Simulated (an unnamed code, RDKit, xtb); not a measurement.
Species: sum formula SnOCl$_{2}$ (charge 0, singlet). SMILES: [O]=[Sn]([Cl])[Cl]

Atoms: Sn1, O2, Cl3, Cl4. Bonds: Sn1-O2, Sn1-Cl3, Sn1-Cl4.

Optimised bond lengths (Å) and angles (degrees) at several levels: GFN-FF with xtb; UFF with RDKit; GFN1-xTB with xtb; GFN2-xTB with xtb; B3LYP-D3(BJ)/def2-TZVP with the unnamed code.

| coordinate | GFN-FF | UFF | GFN1-xTB | GFN2-xTB | B3LYP-D3(BJ)/def2-TZVP |
|---|---|---|---|---|---|
| Sn1-O2 | 1.847 | 1.771 | 1.774 | 1.755 | 1.826 |
| Sn1-Cl3 | 2.351 | 2.355 | 2.282 | 2.281 | 2.320 |
| O2-Sn1-Cl3 | 120.4 | 120.0 | 123.4 | 124.1 | 128.1 |
| Cl3-Sn1-Cl4 | 119.1 | 120.0 | 113.2 | 111.9 | 103.7 |
